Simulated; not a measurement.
Results of a calculation; reference values are marked as such.
All-electron atom: the gold ion Au3+ in [Xe] 4f14 5d8 (the NIST ground configuration).

Level of theory: scalar-relativistic Kohn-Sham, r2SCAN, spin-unpolarised, spherical densities, finite nucleus; meta-GGA in the generalised Kohn-Sham scheme; Fermi nuclear charge, rms radius 5.4371 fm (a radial shooting solver on a logarithmic mesh with Libxc functionals).

Energy parts (eV):
total: -517218.08
kinetic: 578425.53
electron-nucleus: -1284013.13
Hartree: 198211.56
exchange-correlation: -9842.03

Orbitals (lengths in bohr, moments of r in powers of bohr; <r^-3> diverges for s and p1/2; r(max) is where P^2 peaks; r(90%) holds 90 % of the orbital's charge):
orbital  occ.  eigenvalue (eV)  r(90%)   r(max)  <r^-3>
1s          2        -80880.30  0.0308  0.01042       -
2s          2        -14329.44   0.111  0.06015       -
2p          6        -12392.43   0.105  0.04981   25490
3s          2        -3421.232   0.269   0.1695       -
3p          6        -2856.868   0.277   0.1689    5846
3d         10        -2252.242   0.260   0.1378   723.6
4s          2        -777.7834   0.583   0.3827       -
4p          6        -591.9205   0.628   0.4026    1402
4d         10        -367.4478   0.683   0.4103   152.1
4f         14        -118.7166   0.800   0.3766   29.35
5s          2        -146.9063    1.33   0.8485       -
5p          6         -97.3929    1.54   0.9508   237.6
5d          8         -40.8438    2.15    1.182   15.90

The highest occupied level is 5d at -40.844 eV. For comparison, the ionisation energy in NIST's Atomic Spectra Database is 45 eV (theoretical). In exact Kohn-Sham theory the highest level is minus the ionisation energy, but local and semilocal functionals leave it too shallow, through self-interaction and a potential that decays too fast; potentials with the right tail come closer. Summed over all electrons, <r^2> = 37.36 bohr^2, which gives a Langevin (diamagnetic) susceptibility term of -29.6 x 10^-6 cm^3/mol. The electron density at the nucleus is 2.301e+06 e/bohr^3 (large components only). The density falls to 0.001 e/bohr^3 at r = 3.27 bohr.

Beside tabulated values, note that spin-unpolarised runs miss the spin-polarisation part of the exchange energy of open shells.

The run behind this took 0.1 s of wall time on one thread (processor not recorded).
